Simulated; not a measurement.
Reactions of `CO[SiH](Cl)[GeH3]`.

Computed with an electronic-structure code on PBE0-D4/def2-TZVP structures; ΔE is electronic, products minus reactants. CBS: MP2 limit from def2 TZ/QZ plus the TZ coupled-cluster correction, frozen cores. This one scheme is used for every species. def2 core potentials past Kr. For Br, Ge, I, In outer-core shells are correlated without core-valence functions, which leaves a few kJ/mol of doubt a bond. Scalar relativity is left out up to krypton. Each species was taken in one conformer, which may not be the lowest.

(1) Order these by ΔE at CCSD(T)/CBS, lowest first. (An estimate is asked.)
A. `CO[SiH](Cl)[GeH3]` + `OCBCl` → `ClBC[O][GeH3]` + `CO[SiH2]Cl`
B. `CO[SiH](Cl)[GeH3]` + `CC[O][AlH2]` → `CC(C)[O][AlH2]` + `O[SiH](Cl)[GeH3]`
C. `CO[SiH](Cl)[GeH3]` + `O[SiH](F)F` → `F[SiH](F)[O][GeH3]` + `CO[SiH2]Cl`
D. `CO[SiH](Cl)[GeH3]` + `CO[SiH2]S` → `CO[SiH2][S][GeH3]` + `CO[SiH2]Cl`
E. `CO[SiH](Cl)[GeH3]` + `CI` → `[GeH3][I]` + `CO[SiH](C)Cl`
F. `CO[SiH](Cl)[GeH3]` + `NBO` → `N[SiH](Cl)[GeH3]` + `COBO`
G. `CO[SiH](Cl)[GeH3]` + `BCCl` → `B[CH](Cl)[GeH3]` + `CO[SiH2]Cl`
H. `CO[SiH](Cl)[GeH3]` + `[CH3][In]([OH])[Br]` → `C[SiH](Cl)[GeH3]` + `C[O][In]([OH])[Br]`

Largest T1 diagnostic: 0.015, for `C[O][In]([OH])[Br]`.

## Answers

(1) E (-1.38 eV), B (-0.78 eV), D (-0.53 eV), C (-0.38 eV), A (-0.10 eV), G (0.00 eV), F (+0.08 eV), H (+0.71 eV).

Wall-clock times of runs on species here: PBE0-D4/def2-TZVP vibrational analysis (15 runs), 13 s to 4.1 min each. They ran on 2 to 4 threads of various AMD EPYC, Arm Neoverse and Intel Xeon processors (where recorded), plus one NVIDIA H100 GPU for 2 of the runs. Some shared hosts and GPUs; development build.
